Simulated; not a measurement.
A nudged elastic band was laid between two geometries of C₂H₈NOSb (13 atoms, charge 0, multiplicity 1).

Level of theory: RKS B3LYP-D4/def2-SVP.

```
movable images  : 5
climbing image  : yes
spring          : 5.0 eV/Å²
optimiser       : quadratic models (default)
start path      : through a guess of the saddle point
force threshold : 0.03 eV/Å
iteration limit : 60
end points      : relaxed
```

Initial state:

```xyz
13
Properties=species:S:1:pos:R:3
C -1.252 -0.487 0.238
C 0.234 -0.385 -0.086
N 0.694 -1.631 -0.658
O 0.482 0.608 -1.067
Sb 0.732 2.540 -0.606
H -1.633 0.468 0.629
H -1.801 -0.747 -0.680
H -1.443 -1.261 1.000
H 0.782 -0.101 0.846
H 1.705 -1.606 -0.787
H 0.477 -2.415 -0.043
H 1.704 2.259 0.809
H -0.659 2.724 0.420
```

Final state:

```xyz
13
Properties=species:S:1:pos:R:3
C -1.230 -0.496 0.348
C 0.266 -0.435 0.065
N 0.760 -1.734 -0.288
O 0.540 0.494 -0.993
Sb 0.739 2.469 -0.698
H -1.618 0.491 0.640
H -1.766 -0.816 -0.561
H -1.444 -1.211 1.156
H 0.803 -0.109 0.979
H 1.752 -1.673 -0.517
H 0.287 -2.062 -1.132
H 1.637 2.327 0.784
H -0.707 2.720 0.233
```

Which bonds break or form, and what moves?

No bond is made or broken. The height of N3 over the plane of its neighbours goes from 0.37 to -0.39 Å.

Give the energies along the band, and the barrier.

The forces met the threshold. The highest image is number 2 of 0 to 6, 5.0 kJ/mol above the first end and 25.3 kJ/mol above the last; the last end lies 20.4 kJ/mol below the first. A vibrational analysis at the climbing image gives one clearly imaginary mode, 432i cm⁻¹: a first-order saddle point.

| image | path coordinate (Å) | energy (kJ/mol) | height of N3 over the plane of its neighbours (Å) |
| --- | --- | --- | --- |
| 0 | 0.00 | 0.0 | 0.37 |
| 1 | 0.49 | 1.8 | 0.33 |
| 2 | 0.99 | 5.0 | 0.14 |
| 3 | 1.22 | -1.3 | -0.09 |
| 4 | 1.45 | -13.7 | -0.28 |
| 5 | 1.68 | -19.6 | -0.37 |
| 6 | 1.91 | -20.4 | -0.39 |

What is the geometry of the highest image?


```xyz
13
Properties=species:S:1:pos:R:3
C -1.202 -0.498 0.286
C 0.279 -0.372 -0.062
N 0.794 -1.602 -0.533
O 0.448 0.635 -1.079
Sb 0.669 2.575 -0.646
H -1.618 0.470 0.601
H -1.756 -0.831 -0.607
H -1.358 -1.225 1.098
H 0.842 -0.039 0.836
H 1.755 -1.845 -0.342
H 0.165 -2.373 -0.706
H 1.692 2.327 0.741
H -0.690 2.743 0.429
```

What are the harmonic wavenumbers there?

432i, 74, 136, 178, 188, 263, 348, 417, 476, 631, 662, 714, 853, 872, 949, 967, 1075, 1178, 1252, 1358, 1389, 1419, 1462, 1468, 1602, 1853, 1854, 2936, 3032, 3117, 3132, 3615, 3736 cm⁻¹.

The band took 24 iterations and of the order of 10 core-minutes.

Time of the run: 5.1 min on 2 threads of Intel(R) Xeon(R) 6975P-C (Granite Rapids) (shared host), peak memory 0.35 GiB.
